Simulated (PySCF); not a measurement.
1-chloro-1-fluoroethene (C₂H₂ClF), SMILES C(=C)(Cl)F. Heavy atoms are numbered as in [CH2:1]=[C:2]([F:3])[Cl:4]. Hydrogens are named by the atom that carries them.

Geometry optimised at TPSSh-D3(BJ)/def2-SVP.

Computed with PySCF with CAM-B3LYP/def2-TZVPD.

ESP charges are fitted to the potential on shells at 1.4 to 2.0 van der Waals radii. Atomic charges (e); of the two inequivalent hydrogens on C1, the one cis to Cl is listed:

```
atom        IAO  meta-Löwdin  ESP fit
--------  -----  -----------  -------
C1 (CH2)  -0.38        -0.32      ___
C2         0.28         0.29     0.27
F3        -0.26        -0.24    -0.13
Cl4        0.00        -0.02      ___
H on C1    0.18         0.15      ___
```

**Question.** Fill in the missing entries. (Estimate from the structure and the level; the computed values follow.)

**Answer.** 
- C1 (CH2), ESP fit: -0.54
- Cl4, ESP fit: -0.06
- H on C1, ESP fit: 0.22
